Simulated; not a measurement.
Input (B3LYP-D3(BJ)/def2-TZVP):

Input:
```yaml
crystal:
  periodic: [false, false, false]
  atoms:
    - {symbol: Br, position_ang: [0.68734634, 0.03561461, -0.01562159]}
    - {symbol: H, position_ang: [-0.71419129, 0.00578146, 0.00172621]}
basis:
  gaussian:
    orbitals: def2-TZVP
hamiltonian:
  xc: b3lyp
  dispersion: d3bj
relax: {f_tol: 0.002, max_steps: 150}
```

End of the output:

```
mean field evaluation 32: about -70063.2249 eV, gradient 8.4e-5 eV
mean field -70063.57391432 eV, -2574.7888505553 hartree, gradient 7.8e-6 eV, S^2 0.000000; 0 other end points of the search recorded, 0 dependent functions left out
the calculation of the forces begins
reference -70063.57407143 eV, -2574.7888563289 hartree; 18, 18 occupied and 36, 36 virtual orbitals, 457 factors
relax step   4: F+E_penalty+E_count = -70063.59255545 eV  Δ(F+E_penalty+E_count) = -1.583e-7 eV  max|allowed force component| = 8.072e-6 eV/Å  Δτ_max = 0.0001 Å  (29 SCF iters, accepted)
integrals: 0.01 GiB planned
457 factors; their error is unknown
mean field: 0.12 GiB planned
mean field -70063.57391432 eV, -2574.7888505553 hartree, gradient 7.8e-6 eV, S^2 0.000000; 1 other end points of the search recorded, 0 dependent functions left out
the calculation of the forces begins
reference -70063.57407143 eV, -2574.7888563289 hartree; 18, 18 occupied and 36, 36 virtual orbitals, 457 factors
Total energy: -70063.59271256 eV, -2574.7895413777 hartree
Atom 0 at     0.698776     0.035858    -0.015763 Å, force     0.000008     0.000000    -0.000000 eV/Å
Atom 1 at    -0.725621     0.005538     0.001868 Å, force    -0.000008    -0.000000     0.000000 eV/Å
Dipole moment:    -0.191925    -0.004085     0.002376 e Å
```
